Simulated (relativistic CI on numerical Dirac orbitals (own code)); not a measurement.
**One change at a time: Pa85+**

Base calculation: Dirac-Coulomb-Breit CI, separate exchange-only KLI orbitals for each configuration, QED by a radiative potential, unscaled Slater integrals.

CI space (outside the closed core 1s2): 2s2 2p2, 2s 2p3, 2p4, 2s2 2p 3s, 2p3 3s, 2s2 2p 3p, 2p3 3p, 2s2 2p 3d, 2p3 3d, 2s 2p2 3s, 2s 2p2 3p, 2s 2p2 3d, 2s2 2p 4s, 2s2 2p 4p, 2s2 2p 4d, 2s2 2p 4f, 2s2 3s2, 2s2 3s 3p, 2s2 3s 3d, 2s2 2p 5s, 2s2 3p2, 2s2 2p 5p, 2s2 2p 5d, 2s 2p2 4s, 2s2 2p 5f, 2s2 2p 5g, 2s2 3p 3d, 2s 2p2 4p, 2s 2p2 4d, 2s 2p 3s2, 2s2 3d2, 2s 2p2 4f, 2s 2p 3s 3p, 2s 2p 3s 3d, 2s 2p 3p2, 2s 2p 3p 3d. Levels of other configurations are missing.

The lowest level and the first level of each name with at least 55 % of one term (blank where a level has no safe partner in the second run):

| Level | Base (eV) | Shift (eV) |
| --- | --- | --- |
| 2s2 2p2 3P_0 | 0.0 | 0.0 |
| 2s2 2p2 3P_1 | 3781.8 | +3.9 |
| 2s2 2p2 1D_2 | 3798.7 | +0.7 |
| 2s2 2p2 3P_2 | 7628.3 | +3.5 |
| 2s2 2p2 1S_0 | 7714.5 | -3.2 |
| 2s 2p3 3D°_3 | 8012.9 | +5.6 |
| 2s 2p3 3P°_0 | 8109.3 | -0.1 |
| 2s 2p3 1D°_2 | 8144.5 | -6.2 |
| 2s 2p3 3P°_1 | 8151.1 | -5.4 |
| 2p4 3P_2 | 8605.3 | +0.9 |
| 2p4 1S_0 | 8694.0 | -6.4 |
| 2p4 3P_1 | 12418.1 | +3.7 |
| 2p4 1D_2 | 12435.2 | +0.4 |
| 2p4 3P_0 | 16310.5 | -0.4 |

At this charge energies of transitions that change n are usually good to better than 1 %, and those within a shell (Δn = 0) to a few per cent.

(1) One thing was changed in a second run, which moved the levels as shown. Which?
A. QED terms removed
B. configuration mixing switched off
C. valence Slater integrals scaled by 0.9
D. Breit term removed

Results:

(1) C. Valence Slater integrals scaled by 0.9. Scaling acts on the splittings between terms and on the mixing, and leaves the fine structure of pure LS terms nearly alone; in jj coupling it moves the levels of one term differently.

LS names give the leading component of a level, which can be under half, so a name can repeat, a term be missing and a line seem to break the LS rules.

Of two timed runs behind this, the shorter took 5.8 s of wall time and the longer 5.9 s, on one thread (processor not recorded).
